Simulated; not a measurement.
Basis-set series for C$_{3}$H$_{11}$AlSi (`C[Si](C)(C)[AlH2]`). Total charge 0; spin multiplicity 1. All single points use the PBE0-D4/def2-TZVP geometry.

```xyz
16

C    -0.099   -1.125    1.497
Si    0.001   -0.008   -0.021
C    -0.297    1.768    0.544
C    -1.372   -0.495   -1.214
Al    2.234   -0.194   -1.061
H    -1.074   -1.015    1.982
H     0.023   -2.179    1.233
H     0.671   -0.872    2.231
H    -0.296    2.467   -0.297
H     0.466    2.096    1.254
H    -1.271    1.847    1.039
H    -1.261   -1.529   -1.550
H    -2.351   -0.402   -0.732
H    -1.374    0.143   -2.102
H     3.552    0.151   -0.230
H     2.449   -0.654   -2.574
```

```csv
functional,basis,functions,energy (Eh),HOMO (eV),LUMO (eV)
PBE0-D4,def2-TZVPP,331,-652.55293,-6.78,-1.82
PBE0-D4,def2-QZVPP,641,-652.57713,-6.79,-1.84
ωB97M-V,def2-TZVPP,331,-652.80532,-8.77,-0.22
ωB97M-V,def2-QZVPP,641,-652.82895,-8.77,-0.34
```

Question: Give the rows for def2-SVP. (An estimate is asked.)

Answer: the program gave:
```tsv
functional	basis	functions	energy (Eh)	HOMO (eV)	LUMO (eV)
PBE0-D4	def2-SVP	133	-652.23300	-6.78	-1.79
ωB97M-V	def2-SVP	133	-652.47477	-8.74	-0.12
```

Wall-clock times of runs on this molecule (16 atoms): PBE0-D4/def2-SVP single point, 1.9 s; B97M-V/def2-TZVPP single point, 16 s; wB97M-V/def2-TZVPP single point, 21 s; PBE0-D4/def2-TZVP vibrational analysis, 5.8 min. They ran on 4 threads of Arm Neoverse V2. The hosts were shared, and the program was a development build.
